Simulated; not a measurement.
`F[SiH2][CH2][SnH2][F]` + `CF` → `[F][SnH2][F]` + `CC[SiH2]F`  (formal exchange of groups at the Sn–C bond)

Calculated with an electronic-structure code (gas phase, PBE0-D4/def2-TZVP geometries, no zero-point term in ΔE). CCSD(T)/CBS adds triple-zeta CCSD(T) − MP2 to the extrapolated MP2 energy (def2 sets, frozen cores). This one scheme is used for every species. DFT in def2-TZVPP. B3LYP here is the variant with VWN-RPA as its local correlation; programs differ in this. Elements past krypton have def2 core potentials. For Sn outer-core shells are correlated without core-valence functions, which leaves a few kJ/mol of doubt a bond. One conformer a species, not always the lowest.

```tsv
level	ΔE (kJ/mol)	difference from CCSD(T)/CBS
PBE-D4	-101.7	-1.3
r2SCAN-D4	-105.2	-4.8
PBE0-D4	-99.2	1.2
B3LYP-D4	-101.7	-1.3
ωB97X-V	-103.0	-2.6
ωB97M-V	-100.9	-0.5
B2PLYP	-104.5	-4.1
PBE	-103.9	-3.5
r2SCAN	-105.8	-5.4
PBE0	-101.4	-1.0
B3LYP	-105.4	-5.0
HF/def2-TZVPP	-103.6	-3.2
MP2/def2-TZVPP	-98.9	1.5
SCS-MP2/def2-TZVPP	-99.6	0.8
CCSD/def2-TZVPP	-96.3	4.1
CCSD(T)/def2-TZVPP	-95.5	4.9
HF/def2-QZVPP	-106.8	-6.4
MP2/def2-QZVPP	-102.8	-2.4
SCS-MP2/def2-QZVPP	-103.8	-3.4
HF/CBS(def2)	-107.2	-6.8
MP2/CBS(def2)	-103.8	-3.4
CCSD/CBS(def2)	-101.2	-0.8
CCSD(T)/CBS	-100.4	0
```

Largest T1 diagnostic among the species: 0.014.

In def2-TZVPP, CCSD(T) changes the Hartree–Fock value by +8.1 kJ/mol (the triples alone add +0.8 kJ/mol) and MP2 changes it by +4.7 kJ/mol. The D4 term adds +3.8 kJ/mol with B3LYP and +2.1 kJ/mol with PBE0; it sums over pairs of atoms, weighted by their polarisabilities, and B3LYP, whose exchange is more repulsive, gets the larger term.

CCSD(T)/CBS has its own doubt, a few kJ/mol and more with outer-core shells, so smaller differences from it don't rank the levels.

Wall-clock times of runs on species here (5 to 11 atoms): PBE-D4/def2-TZVPP single point (4 runs), 0.7 to 4.2 s each on 2 threads; B3LYP-D4/def2-TZVPP single point (4 runs), 0.8 to 9.5 s each on 2 threads; CCSD(T)/def2-TZVPP single point (4 runs), 1.5 to 7.5 s each on 2 threads, plus one NVIDIA H100 GPU for 2 of the runs; CCSD(T)/def2-QZVPP single point (2 runs), 16 to 43 s each on 2 threads, plus one NVIDIA H100 GPU for one of the runs. The processor was AMD EPYC 7R13 (where recorded). Some hosts and some GPUs were shared with other jobs. The program was a development build.
